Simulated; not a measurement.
Values are calculated unless marked as measured or tabulated.
Question: Species: Rn. Configuration: [Rn] (the NIST ground configuration). Level of theory: scalar-relativistic Kohn-Sham, exchange-only LDA, spin-unpolarised, spherical densities, finite nucleus; Fermi nuclear charge, rms radius 5.6915 fm (a radial shooting solver on a logarithmic mesh with Libxc functionals). Some entries of the table are withheld. Estimate them.

orbital,occ.,eigenvalue (hartree),r(max) (bohr)
1s,2,(1),0.009136
2s,2,-659.0381,0.05346
2p,6,-559.3190,0.04491
3s,2,(2),(3)
3p,6,-133.3604,(4)
3d,10,-106.2145,0.1239
4s,2,-38.43463,0.3376
4p,6,-29.19216,0.3579
4d,10,-19.01324,0.3623
4f,14,-7.91077,0.3203
5s,2,-7.35153,(5)
5p,6,-4.64266,0.8003
5d,10,-1.65143,(6)
6s,2,-0.76659,1.644
6p,6,-0.24708,2.064
7s,0,-0.01171,5.475

Answer: 
(1) 1s eigenvalue (hartree): -3618.841
(2) 3s eigenvalue (hartree): -161.5701
(3) 3s r(max) (bohr): 0.1509
(4) 3p r(max) (bohr): 0.1520
(5) 5s r(max) (bohr): 0.7193
(6) 5d r(max) (bohr): 0.9361

Run time: the calculation behind this took 6.2 s on one thread (processor not recorded).
